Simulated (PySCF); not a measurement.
Choosing a molecule for a target property.

All species are isolated and taken at one optimised geometry, non-relativistic unless stated. Electronic properties by PySCF.

Dipoles, sizes and rotational constants follow the conformer. The torsions of the flexible species, by atom-mapped SMILES:
- `[F:1][C:2]([F:3])([F:4])[O:5][C@@H:6]1[CH2:7][CH2:8][O:9]1`: F1–C2–O5–C6 -65°, C2–O5–C6–C7 177°
- `[SiH3:1][O:2][C:3]1=[CH:4][CH:5]=[CH:6][CH2:7]1`: Si1–O2–C3–C4 180°
- `[CH3:1][C:2]#[C:3][CH2:4][N:5]([CH3:6])[CH:7]=[S:8]`: C3–C4–N5–C6 63°, C4–N5–C7–S8 -1°
- `[CH3:1]/[N:2]=[CH:3]/[C@@H:4]1[CH2:5][CH:6]=[CH:7][S:8]1`: N2–C3–C4–C5 -127°
- `[H]/[N:2]=[CH:3]\[C@:4]12[CH2:5][C@:6]([SH:7])([CH2:8]1)[CH2:9]2`: N2–C3–C4–C5 123°, H–S7–C6–C5 180°
- `[CH3:1][CH:2]([CH3:3])[c:4]1[cH:5][cH:6][s:7][n:8]1`: C1–C2–C4–C5 -61°

Question: Wanted: static isotropic polarisability above 103 au (PBE0/def2-SVPD) and lowest triplet excitation (Tamm–Dancoff) below 6 eV (TDA PBE0/def2-SVPD), at GFN2-xTB geometries. Which candidate meets both?
A. `CC#CCN(C)C=S`
B. `C/N=C/[C@@H]1CC=CS1`
C. `[H]/N=C\[C@]12C[C@](S)(C1)C2`
D. `FC(F)(F)O[C@@H]1CCO1`
E. `[SiH3]OC1=CC=CC1`

Answer: A. Computed values:
```csv
species,static isotropic polarisability,lowest triplet excitation (Tamm–Dancoff)
FC(F)(F)O[C@@H]1CCO1,56.5 au,7.49 eV
[SiH3]OC1=CC=CC1,85.6 au,2.89 eV
[H]/N=C\[C@]12C[C@](S)(C1)C2,95.5 au,4.18 eV
C/N=C/[C@@H]1CC=CS1,99.0 au,3.50 eV
CC#CCN(C)C=S,106.6 au,3.15 eV
```

Question: Wanted: HOMO energy between -8 eV and -6 eV (PBE0/def2-SVPD) and smallest rotational constant above 0.8 GHz (GFN2-xTB), at GFN2-xTB geometries. Which candidate meets both?
A. `[SiH3]OC1=CC=CC1`
B. `CC(C)c1ccsn1`
C. `C(C#CC)N(C=S)C`
D. `FC(F)(F)O[C@@H]1CCO1`

Answer: B. Computed values:
| species | HOMO energy | smallest rotational constant |
| --- | --- | --- |
| FC(F)(F)O[C@@H]1CCO1 | -8.49 eV | 0.989 GHz |
| CC(C)c1ccsn1 | -7.29 eV | 1.043 GHz |
| C(C#CC)N(C=S)C | -6.06 eV | 0.706 GHz |
| [SiH3]OC1=CC=CC1 | -5.81 eV | 1.097 GHz |

Question: Wanted: lowest singlet excitation below 4 eV (TDDFT PBE0/def2-SVPD) and electronic spatial extent ⟨r²⟩ about the centre of nuclear charge above 1260 bohr² (PBE0/def2-SVPD), at GFN2-xTB geometries. Which candidate meets both?
A. `[SiH3]OC1=CC=CC1`
B. `CC#CCN(C)C=S`
C. `FC(F)(F)O[C@@H]1CCO1`
D. `CC(C)c1ccsn1`
E. `[H]/N=C\[C@]12C[C@](S)(C1)C2`
F. `C/N=C/[C@@H]1CC=CS1`

Answer: B. Computed values:
| species | lowest singlet excitation | electronic spatial extent ⟨r²⟩ about the centre of nuclear charge |
| --- | --- | --- |
| CC#CCN(C)C=S | 3.51 eV | 1631 bohr² |
| C/N=C/[C@@H]1CC=CS1 | 4.32 eV | 1340 bohr² |
| [SiH3]OC1=CC=CC1 | 4.71 eV | 1061 bohr² |
| [H]/N=C\[C@]12C[C@](S)(C1)C2 | 5.03 eV | 1287 bohr² |
| CC(C)c1ccsn1 | 5.68 eV | 1226 bohr² |
| FC(F)(F)O[C@@H]1CCO1 | 7.79 eV | 1176 bohr² |

Time and hardware: 6 timed runs behind this (TDDFT PBE0/def2-SVPD; inputs of 14 to 17 atoms) took 30 to 97 s of wall time each (median 38 s), on one thread of various AMD EPYC, Arm Neoverse and Intel Xeon processors (where recorded). Some hosts were shared with other jobs, which can slow a run.
